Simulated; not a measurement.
Z-matrix (Å, degrees):
```
Si
N 1 1.7130
H 2 1.0127 1 122.94
H 2 1.0144 3 113.08 1 -170.69
C 1 1.7147 2 124.29 3 -172.41
H 5 1.0905 1 125.49 2 1.47
H 5 1.0906 6 116.02 1 179.75
Si 1 2.3251 2 113.58 3 9.00
H 8 1.4937 1 107.66 2 -178.86
H 8 1.4973 9 109.51 1 121.30
H 8 1.4978 9 109.40 10 117.69
```
Charge 0, spin multiplicity 1.

The numbers are results of frozen-core CCSD(T)/cc-pVTZ // PBE-D3(BJ)/def2-TZVP, not measurements. The restricted HF reference is unstable towards unrestricted orbitals.

* **HF energy**: -674.29089 Ha
* **MP2 correlation energy**: -0.62866 Ha

Q: Estimate the CCSD correlation energy, the (T) correction, the total energy and the T1 diagnostic.

A: 
| Quantity | Result |
|---|---|
| CCSD correlation energy | -0.67818 Ha |
| (T) correction | -0.02897 Ha |
| CCSD(T) total energy | -674.99804 Ha |
| T1 diagnostic | 0.014 |
